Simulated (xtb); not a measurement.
xtb input (GFN2-xTB):

```bash
xtb mol.xyz --gfn 2 --sp --chrg 2 --uhf 1
```
mol.xyz:
```
3

H     -0.00000000    -0.00000000    -1.39203139
O     -0.00000000    -0.00000000    -0.39505569
C      0.00000000     0.00000000     0.75874615
```

End of the output:

```
         :::::::::::::::::::::::::::::::::::::::::::::::::::::
         ::                     SUMMARY                     ::
         :::::::::::::::::::::::::::::::::::::::::::::::::::::
         :: total energy              -5.044312152664 Eh    ::
         :: gradient norm              0.249379330611 Eh/a0 ::
         :: HOMO-LUMO gap              4.297085011926 eV    ::
         ::.................................................::
         :: SCC energy                -5.112570602533 Eh    ::
         :: -> isotropic ES            0.748190186343 Eh    ::
         :: -> anisotropic ES         -0.054597742261 Eh    ::
         :: -> anisotropic XC         -0.000939775694 Eh    ::
         :: -> dispersion             -0.000193106793 Eh    ::
         :: repulsion energy           0.068258449869 Eh    ::
         :: add. restraining           0.000000000000 Eh    ::
         :: total charge               2.000000000000 e     ::
         :::::::::::::::::::::::::::::::::::::::::::::::::::::

           -------------------------------------------------
          |                Property Printout                |
           -------------------------------------------------

    * Orbital Energies and Occupations

         #    Occupation            Energy/Eh            Energy/eV
      -------------------------------------------------------------
         1        2.0000           -1.5411895             -41.9379
         2        2.0000           -1.4369970             -39.1027
         3        2.0000           -1.3803054             -37.5600
         4        2.0000           -1.3803054             -37.5600
         5        1.0000           -1.2139525             -33.0333 (HOMO)
         6                         -1.0560375             -28.7362 (LUMO)
         7                         -1.0560375             -28.7362
         8                         -0.6473329             -17.6148
         9                          0.1838160               5.0019
      -------------------------------------------------------------
                  HL-Gap            0.1579150 Eh            4.2971 eV
             Fermi-level           -1.2160620 Eh          -33.0907 eV

     #   Z          covCN         q      C6AA      α(0)
     1   1 H        0.800     0.672     0.195     0.693
     2   8 O        1.655     0.542     9.089     4.070
     3   6 C        0.856     0.786    18.959     7.266

 Mol. C6AA /au·bohr⁶  :         60.431171
 Mol. C8AA /au·bohr⁸  :       1468.495394
 Mol. α(0) /au        :         12.028920

Wiberg/Mayer (AO) data.
largest (>0.10) Wiberg bond orders for each atom

 ---------------------------------------------------------------------------
Note: The following floating-point exceptions are signalling: IEEE_DENORMAL
normal termination of xtb
     #   Z sym  total        # sym  WBO       # sym  WBO       # sym  WBO
 ---------------------------------------------------------------------------
     1   1 H    0.547 --     2 O    0.514
     2   8 O    3.346 --     3 C    2.832     1 H    0.514
     3   6 C    2.864 --     2 O    2.832
 ---------------------------------------------------------------------------

Topologies differ in total number of bonds
Writing topology from bond orders to xtbtopo.mol

molecular dipole:
                 x           y           z       tot (Debye)
 q only:        0.000       0.000      -1.046
   full:       -0.000       0.000      -0.843       2.142
molecular quadrupole (traceless):
                xx          xy          yy          xz          yz          zz
 q only:       -3.285       0.000      -3.285       0.000       0.000       6.570
  q+dip:       -4.406       0.000      -4.406      -0.000       0.000       8.812
   full:       -3.553       0.000      -3.553      -0.000       0.000       7.106

           -------------------------------------------------
          | TOTAL ENERGY               -5.044312152664 Eh   |
          | GRADIENT NORM               0.249379330611 Eh/α |
          | HOMO-LUMO GAP               4.297085011926 eV   |
           -------------------------------------------------

------------------------------------------------------------------------
------------------------------------------------------------------------
 total:
 SCF:
```
